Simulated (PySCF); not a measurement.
Excitations are Tamm–Dancoff values on a coarser integration grid. The basis has no diffuse functions, so Rydberg states are missing or too high.

Species: C₈H₇N, SMILES `c1c2c(ccc1)[nH]cc2` (charge 0, multiplicity 1).

Task: What HOMO–LUMO gap, T1 excitation (TDA) and S1 oscillator strength does PBE0-D3(BJ)/def2-TZVP // PBE0-D3(BJ)/def2-SVP run with PySCF give?

Result: 
The HOMO–LUMO gap is 5.58 eV and the T1 excitation (TDA) comes out as 3.44 eV. The S1 oscillator strength is 0.060.
